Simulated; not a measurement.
Values are calculated unless marked as measured or tabulated.
Task: The radon ion Rn69+, 17 electrons, occupied as [Ne] 3s2 3p5 (the NIST ground configuration). Code: a radial shooting solver on a logarithmic mesh with Libxc functionals. Model: Dirac Kohn-Sham, LB94 model potential, spin-unpolarised, spherical densities, finite nucleus; open shells fill j = l - 1/2 first; Fermi nuclear charge, rms radius 5.6915 fm. Some entries of the table are withheld. Estimate them.

orbital  occ.  eigenvalue (hartree)  <1/r> (bohr^-1)  <r^2> (bohr^2)
1s1/2       2             -3842.073              (1)       0.0003145
2s1/2       2                   (2)            27.52        0.004595
2p1/2       2             -848.5773            27.46        0.003199
2p3/2       4             -745.0893            21.31        0.004317
3s1/2       2             -344.8547              (3)         0.02669
3p1/2       2                   (4)              (5)         0.02367
3p3/2       3                   (6)              (7)         0.02839

Result: 
(1) 1s1/2 <1/r> (bohr^-1): 109.3
(2) 2s1/2 eigenvalue (hartree): -870.7056
(3) 3s1/2 <1/r> (bohr^-1): 10.80
(4) 3p1/2 eigenvalue (hartree): -336.5129
(5) 3p1/2 <1/r> (bohr^-1): 10.74
(6) 3p3/2 eigenvalue (hartree): -309.1512
(7) 3p3/2 <1/r> (bohr^-1): 9.048

Cost: the calculation behind this needed 0.07 s of wall time on one thread (processor not recorded).
